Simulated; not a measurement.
def2 core potentials replace the inner electrons of Sn.

Species: C$_{7}$H$_{18}$F$_{3}$N$_{3}$Sn, SMILES `C[N](C)[Sn]([N](C)C)([N](C)C)[C](F)(F)F` with one electron added (charge -1, multiplicity 2).

**Question.** Give a relaxed geometry from the program with PBE0-D3(BJ)/def2-SVP.

**Answer.** One answer among several that fit: the end point of this relaxation, one of several conformers (outside a Z-matrix the atoms follow the SMILES, hydrogens last).
Bonded distances (Å): C1–N2 1.427, C1–H15 1.118, C1–H16 1.117, C1–H17 1.101, N2–C3 1.425, N2–Sn4 2.093, C3–H18 1.099, C3–H19 1.117, C3–H20 1.116, Sn4–N5 2.213, Sn4–N8 2.125, Sn4–C11 2.402, N5–C6 1.427, N5–C7 1.427, C6–H21 1.104, C6–H22 1.114, C6–H23 1.118, C7–H24 1.115, C7–H25 1.102, C7–H26 1.119, N8–C9 1.431, N8–C10 1.429, C9–H27 1.116, C9–H28 1.115, C9–H29 1.101, C10–H30 1.115, C10–H31 1.105, C10–H32 1.117, C11–F12 1.364, C11–F13 1.358, C11–F14 1.360. Angles (°): N2–C1–H15 112.8, N2–C1–H16 112.4, N2–C1–H17 109.7, H15–C1–H16 105.6, H15–C1–H17 108.4, H16–C1–H17 107.7, C1–N2–C3 113.4, C1–N2–Sn4 122.2, C3–N2–Sn4 124.3, N2–C3–H18 111.7, N2–C3–H19 113.2, N2–C3–H20 112.1, H18–C3–H19 106.8, H18–C3–H20 106.9, H19–C3–H20 105.7, N2–Sn4–N5 90.8, N2–Sn4–N8 102.4, N2–Sn4–C11 92.9, N5–Sn4–N8 92.4, N5–Sn4–C11 174.8, N8–Sn4–C11 90.5, Sn4–N5–C6 115.6, Sn4–N5–C7 116.8, C6–N5–C7 113.2, N5–C6–H21 110.4, N5–C6–H22 111.3, N5–C6–H23 114.8, H21–C6–H22 107.0, H21–C6–H23 107.2, H22–C6–H23 105.7, N5–C7–H24 111.2, N5–C7–H25 109.1, N5–C7–H26 114.7, H24–C7–H25 107.8, H24–C7–H26 105.5, H25–C7–H26 108.3, Sn4–N8–C9 117.7, Sn4–N8–C10 118.0, C9–N8–C10 112.3, N8–C9–H27 113.9, N8–C9–H28 111.7, N8–C9–H29 110.3, H27–C9–H28 106.3, H27–C9–H29 106.7, H28–C9–H29 107.6, N8–C10–H30 111.7, N8–C10–H31 110.9, N8–C10–H32 114.4, H30–C10–H31 106.6, H30–C10–H32 106.1, H31–C10–H32 106.6, Sn4–C11–F12 115.9, Sn4–C11–F13 116.9, Sn4–C11–F14 108.4, F12–C11–F13 104.8, F12–C11–F14 104.7, F13–C11–F14 104.9.
